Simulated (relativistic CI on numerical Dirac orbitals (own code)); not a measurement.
Sensitivity of the levels of Es⁷⁰⁺ to α and to the nuclear radius

Computed by Dirac-Coulomb-Breit CI, separate exchange-only KLI orbitals for each configuration, derivatives by finite differences, unscaled Slater integrals, QED left out (own radial code, finite nucleus).

Configurations in the expansion (outside the closed core [Ar] 3d10): 4s, 4p, 4d, 4f, 5s, 5p, 5d, 5f. Levels of other configurations are missing.

With x = (α/α₀)² − 1 an excitation energy changes as ω = ω₀ + qx; K = 2q/ω₀ is the relative enhancement. Terms are leading LS components, so labels can repeat. The field-shift factor is F = δν/δ⟨r²⟩ for the transition from the lowest level.

Lowest level 4s ²S1/2.

```tsv
Level	ω₀ (cm⁻¹)	q (cm⁻¹)	F (GHz/fm²)
4p ²P°1/2	1389831	423400	-26300
4p ²P°3/2	5282411	6.19e+06	-30700
4d ²D3/2	7203363	6.357e+06	-30600
4d ²D5/2	7973288	7.176e+06	-30600
4f ²F°5/2	9955902	7.147e+06	-30300
4f ²F°7/2	10193371	7.377e+06	-30300
5s ²S1/2	18264900	3.826e+06	-15900
5p ²P°1/2	18945956	4.006e+06	-28200
5p ²P°3/2	20803698	6.714e+06	-30300
5d ²D3/2	21734042	6.79e+06	-30300
5d ²D5/2	22113482	7.194e+06	-30300
5f ²F°5/2	23004289	7.178e+06	-30100
5f ²F°7/2	23136086	7.307e+06	-30100
```

At this charge energies of transitions that change n are usually good to better than 1 %, and those within a shell (Δn = 0) to a few per cent.

Question: Which transition from the lowest level has the largest |K|?

Answer: 4p ²P°3/2 at 5282411 cm⁻¹, K = 2.34.
